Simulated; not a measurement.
Geometry optimisation, RKS PBE0-D4/6-31G*.

input.yaml

```yaml
crystal:
  periodic: [false, false, false]
  atoms:
    - { symbol: B, position_ang: [0.0, 0.0, 0.0] }
    - { symbol: H, position_ang: [0.0, 0.0, 1.54] }
    - { symbol: Cl, position_ang: [1.6108, 0.0, -0.93] }
    - { symbol: F, position_ang: [-1.1431, 0.0, -0.66] }
    - { symbol: "N", position_ang: [0.3891, -1.712, 0.5833] }
    - { symbol: H, position_ang: [-0.178, -2.5344, 0.2289] }
    - { symbol: H, position_ang: [1.1792, -1.8705, 1.272] }
    - { symbol: H, position_ang: [0.199, -0.8755, 1.5631] }
basis:
  gaussian: { orbitals: "6-31G*" }
hamiltonian:
  xc: pbe0
  dispersion: d4
relax:
  f_tol: 0.15
  max_steps: 25
  restrain:
    - { distance: [0, 4], at: 1.55, k: 30.0 }
    - { distance: [7, 1], at: 0.66, k: 30.0 }
    - { distance: [0, 1], at: 2.39, k: 30.0 }
    - { distance: [7, 4], at: 2.26, k: 30.0 }
```

Launched with:

```bash
$ dft run input.yaml --threads 1 --pin off --max-ram 2048MiB --backend cpu --events-out ev --progress --plain --runs-dir out
```

Question: Where does it end, and by what steps?

Answer: It converged. The restraints hold the end off the free minimum. After 10 steps the energy has fallen by 4.580 eV (the restraints' own energy left out); H7 moved furthest, 0.92 Å.

| step | energy less start (eV) | largest force component (eV/Å) | accepted |
| --- | --- | --- | --- |
| 0 | 0.0000 | 4.066 | yes |
| 1 | -0.4971 | 6.414 | yes |
| 2 | -1.9521 | 6.333 | yes |
| 3 | -3.3585 | 3.196 | yes |
| 4 | -3.7516 | 2.651 | yes |
| 5 | -4.1951 | 1.672 | yes |
| 6 | -4.4609 | 2.496 | yes |
| 7 | -4.5363 | 2.394 | yes |
| 8 | -4.5550 | 2.588 | yes |
| 9 | -4.5676 | 2.454 | yes |
| 10 | -4.5801 | 2.420 | yes |

```xyz
8
Properties=species:S:1:pos:R:3
B 0.227 -0.591 -0.275
H -0.177 0.387 1.882
Cl 1.629 0.396 -0.685
F -0.984 -0.156 -0.581
N 0.410 -1.902 0.352
H -0.374 -2.516 0.511
H 1.323 -2.311 0.481
H 0.002 -0.299 1.912
```

Time of the run: 39 s on 1 thread of Arm Neoverse V2, with other jobs on the host, peak memory 0.16 GiB.
